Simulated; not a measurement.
Consider the ligand exchange at the In–F bond: `C[O][In]([F])[Br]` + HCl → `C[O][In]([Cl])[Br]` + H–F.

Program: an electronic-structure code. Geometries: PBE0-D4/def2-TZVP. ΔE: electronic, gas phase. CCSD(T)/CBS adds triple-zeta CCSD(T) − MP2 to the extrapolated MP2 energy (def2 sets, frozen cores). This one scheme is used for every species. Functionals use def2-TZVPP. HSE06 is defined as in plane-wave codes. Elements past krypton have def2 core potentials. For Br, In outer-core shells are correlated without core-valence functions, which leaves a few kJ/mol of doubt a bond. Scalar relativity is left out up to krypton. Each species was taken in one conformer, which may not be the lowest.

CCSD(T)/CBS gives -64.3 kJ/mol.

Q: Another level gave -63.7 kJ/mol. Which?
A. B2PLYP/def2-TZVPP
B. MP2/def2-TZVPP
C. HSE06/def2-TZVPP
D. BLYP-D4/def2-TZVPP

A: C. HSE06 -63.7, B2PLYP -57.1, BLYP-D4 -50.5, MP2/def2-TZVPP -68.8 kJ/mol.

Largest T1 diagnostic among the species: 0.015.

The D4 term adds −5.4 kJ/mol with B3LYP and −3.1 kJ/mol with PBE0; it sums over pairs of atoms, weighted by their polarisabilities, and B3LYP, whose exchange is more repulsive, gets the larger term. From BLYP to BHLYP (50 % exact exchange), in def2-TZVPP and without D4, ΔE moves by −16.0 kJ/mol. At CCSD(T), def2-SVP lies +8.7 kJ/mol from the extrapolated value and def2-TZVPP +1.0 kJ/mol.

CCSD(T)/CBS has its own doubt, a few kJ/mol and more with outer-core shells, so smaller differences from it don't rank the levels.

B3LYP here is the variant with VWN-RPA as its local correlation; programs differ in this.

Wall-clock times of runs on species here (2 to 8 atoms): BLYP-D4/def2-TZVPP single point (4 runs), 0.15 to 3.4 s each on 2 to 4 threads; PBE0-D4/def2-TZVP vibrational analysis (4 runs), 1.2 s to 2.6 min each on 2 to 4 threads, plus one NVIDIA H100 GPU for one of the runs. They ran on AMD EPYC 7R13 or Arm Neoverse V1 (where recorded). Some hosts and some GPUs were shared, so the times are rough. The program was a development build.
